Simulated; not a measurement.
Pd+, 45 electrons, occupied as [Kr] 4d9.

All-electron calculation, scalar-relativistic Kohn-Sham, SCAN, spin-polarised, spherical densities, finite nucleus; open shells are filled with parallel spins first (spin-orbit coupling, left out, can overturn this in heavy ions); meta-GGA in the generalised Kohn-Sham scheme; Fermi nuclear charge, rms radius 4.5318 fm. Program: a radial shooting solver on a logarithmic mesh with Libxc functionals.

Energy parts (eV):
total: -137323.107
kinetic: 142439.943
electron-nucleus: -331327.814
Hartree: 55496.337
exchange-correlation: -3931.573

Orbitals (lengths in bohr, moments of r in powers of bohr; <r^-3> diverges for s and p1/2):
| orbital | occ. | eigenvalue (eV) | <r^-3> |
|---|---|---|---|
| 1s up | 1 | -24225.27 | - |
| 1s down | 1 | -24225.27 | - |
| 2s up | 1 | -3561.486 | - |
| 2s down | 1 | -3561.301 | - |
| 2p up | 3 | -3190.745 | 3505 |
| 2p down | 3 | -3190.596 | 3505 |
| 3s up | 1 | -657.4412 | - |
| 3s down | 1 | -657.3693 | - |
| 3p up | 3 | -534.4403 | 620.3 |
| 3p down | 3 | -534.3412 | 620.2 |
| 3d up | 5 | -340.0482 | 84.07 |
| 3d down | 5 | -339.8671 | 84.05 |
| 4s up | 1 | -99.7503 | - |
| 4s down | 1 | -98.8460 | - |
| 4p up | 3 | -64.6148 | 97.30 |
| 4p down | 3 | -63.6692 | 97.64 |
| 4d up | 5 | -15.1249 | 7.510 |
| 4d down | 4 | -14.2553 | 7.433 |

The highest occupied level is 4d down at -14.255 eV. The spin density at the nucleus is -0.8992 e/bohr^3 (1s -0.0320, 2s -0.3494, 3s 0.3520, 4s -0.8698).

Empty levels of this run are not shown, since the potential may be unsettled where no density lies.

The run behind this needed 0.19 s on one thread (processor not recorded).
